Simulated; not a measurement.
Exchange energies: the exact (Fock) value of the Kohn-Sham orbitals and density-functional approximations, as 100 (|E| - |E exact|)/|E exact|, negative where the magnitude is too small. Species: Hs+ [Rn] 5f14 6d5 7s2; Cm50+ [Kr] 4d10; I2+ [Kr] 4d10 5s2 5p3; Fr+ [Rn]; Lu3+ [Xe] 4f14. Method: non-relativistic Kohn-Sham, PBE, spin-polarised, spherical densities, point nucleus; computed with a radial shooting solver on a logarithmic mesh with Libxc functionals. Every spin shell is full or empty, so the densities are truly spherical. Functionals are evaluated on that one density, not self-consistently.

| functional | Hs+ | Cm50+ | I2+ | Fr+ | Lu3+ |
|---|---|---|---|---|---|
| exact (hartree) | -561.114 | -364.234 | -173.382 | -394.255 | -281.977 |
| LDA | -3.32 | -4.31 | -4.76 | -3.71 | -3.83 |
| B88 | +0.04 | +0.06 | +0.01 | +0.02 | +0.29 |
| PBE | -0.34 | -0.40 | -0.44 | -0.38 | -0.14 |
| PBEsol | -1.60 | -2.00 | -2.24 | -1.78 | -1.68 |
| revPBE | -0.27 | -0.25 | -0.30 | -0.30 | -0.04 |
| RPBE | -0.25 | -0.21 | -0.25 | -0.27 | 0.00 |
| PW91 | +0.02 | 0.00 | -0.02 | 0.00 | +0.26 |
| SOGGA | -1.60 | -2.02 | -2.25 | -1.79 | -1.69 |
| B86b | -0.04 | -0.02 | -0.02 | -0.05 | +0.23 |
| EV93 | -0.59 | -0.32 | -0.34 | -0.59 | -0.25 |
| APBE | +0.18 | +0.25 | +0.28 | +0.18 | +0.49 |
| SCAN | -0.04 | +0.01 | +0.15 | +0.01 | +0.24 |
| r2SCAN | -0.26 | -0.20 | -0.12 | -0.23 | 0.00 |

Timing: 5 timed runs behind this needed 0.28 to 0.52 s of wall time each (median 0.4 s), on one thread (processor not recorded).
